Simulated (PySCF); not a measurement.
Unknown compound

Molecular formula: C₆H₉NO₂. Simulated spectra:

¹H NMR (400 MHz, computed): δ 4.02 (m, 1H), 3.81 (m, 1H), 3.71 (m, 1H), 3.64 (m, 1H), 3.43 (m, 1H), 3.11 (m, 1H), 0.98 (d, 3H).

¹³C{¹H} NMR (computed): δ 109.1 (C), 74.6 (CH2), 73.3 (CH), 72.2 (CH2), 65.3 (CH), 17.4 (CH3).

Computed data (PySCF 2.14): shielding tensors at KT2/pcSseg-1 (GIAO), structure optimised with PBE0-D3(BJ)/def2-SVP. No relativistic terms, one averaged value for each set of equivalent atoms, one computed conformer, no solvent.

Chemical shifts δ = σref − σ; TMS for ¹H, ¹³C, all at this level.

Question: Deduce the structure.

Answer: 
1. The formula gives 3 degrees of unsaturation (1 ring in the answer).
2. 6 carbon signals for 6 carbons: no two carbons are equivalent.
3. Carbon types of the structure: 1 × C, 2 × CH, 2 × CH2, 1 × CH3, which accounts for all hydrogens.
4. δC 109.1: nitrile carbon; this is the usual window of a C≡N carbon, which has no attached hydrogen.
5. δC 74.6, 72.2: sp3 CH2 bonded to O; the inductive effect lowers its shielding.
6. δC 73.3: sp3 CH bonded to O; deshielded by the electronegative neighbour.
7. δC 65.3: sp3 CH bonded to O, α to a nitrile; the inductive effect lowers its shielding.
8. δH 4.02: hydrogen on an sp3 CH bonded to O, α to a nitrile; its carbon carries O, an electronegative neighbour.
9. δH 3.81, 3.71, 3.64, 3.11: hydrogen on an sp3 CH2 bonded to O; its carbon carries O, an electronegative neighbour.
10. δH 3.43: hydrogen on an sp3 CH bonded to O; its carbon carries O, hence the downfield position.

The compound is SMILES [C@@H]1(C#N)OC[C@@H](C)OC1.

The data come from this structure; uniqueness wasn't tested.

Shifts are as computed. Against solution values, carbons near 30 ppm lie about +2 ppm off and those near 130 ppm about -5 ppm. Of 1211 compounds with measured shifts, 218 miss one by over three times the rms of a fit or turn the order of signals round; such compounds aren't used in these exercises. Multiplicities follow the n + 1 count of equivalent neighbours, as no J values were calculated; m marks all less simple cases, F and P coupling included.

The KT2/pcSseg-1 NMR shielding run behind this (18 atoms in its input) took 45 s (wall time) on one thread (processor not recorded).
